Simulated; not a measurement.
Isoelectronic series with 3 electrons, each ion in its NIST ground configuration. Method: Dirac Kohn-Sham, PBE, spin-unpolarised, spherical densities, finite nucleus; Fermi nuclear charge, rms radius of each element as measured or else 0.836 A^(1/3) + 0.57 fm; computed with a radial shooting solver on a logarithmic mesh with Libxc functionals. Total energies (hartree) and orbital eigenvalues (eV) (* marks an orbital that is empty in some or all of the ions):

ion,configuration,E (hartree),2p1/2*,2s1/2,1s1/2
Dy63+,[He] 2s1,-5156.5022,-14966.62,-15116.84,-61072.98
Lu68+,[He] 2s1,-6042.2036,-17644.19,-17811.27,-71629.55
Os73+,[He] 2s1,-7018.1425,-20614.20,-20799.33,-83258.26
Tl78+,[He] 2s1,-8091.9032,-23905.43,-24109.55,-96046.39
Rn83+,[He] 2s1,-9272.4697,-27553.54,-27776.38,-110097.0
Pa88+,[He] 2s1,-10571.9807,-31603.51,-31844.89,-125549.7
Cm93+,[He] 2s1,-12003.8571,-36112.62,-36368.08,-142557.6
Md98+,[He] 2s1,-13586.4147,-41155.94,-41416.47,-161330.1

Time and hardware: 8 timed runs behind this took 0.02 to 0.03 s of wall time each (median 0.02 s), on one thread (processor not recorded).
